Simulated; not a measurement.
Coulomb parameter of the 6d shell of neutral hassium in the model configuration [Rn] 5f14 6d7 7s1, as a second difference U = [E(n + 0.5) + E(n - 0.5) - 2 E(n)] / (0.5)^2 with all orbitals relaxed. "Bare": the charge of the atom changes with n. "Screened": the 7s shell takes up the change at fixed total charge, which measures U(6d,6d) + U(7s,7s) - 2 U(6d,7s). Calculated with a radial shooting solver on a logarithmic mesh with Libxc functionals: scalar-relativistic Kohn-Sham, PBE, spin-unpolarised, spherical densities, point nucleus.

\begin{tabular}{lrr}
case & configuration & E - E(n) (eV) \\ \hline
start & [Rn] 5f14 6d7 7s1 & 0.000 \\
bare +0.5 & [Rn] 5f14 6d7.5 7s1 & -1.271 \\
bare -0.5 & [Rn] 5f14 6d6.5 7s1 & 3.207 \\
screened +0.5 & [Rn] 5f14 6d7.5 7s0.5 & 1.512 \\
screened -0.5 & [Rn] 5f14 6d6.5 7s1.5 & -1.441 \\
\end{tabular}

U(bare) = 7.746 eV, U(screened by 7s) = 0.286 eV, against the Slater integral F0(6d,6d) = 11.570 eV with frozen orbitals. The step up makes a negative ion, whose loosely bound charge lowers the bare value.

Time and hardware: 5 timed runs behind this took 0.16 to 0.18 s of wall time each (median 0.17 s), on one thread (processor not recorded).
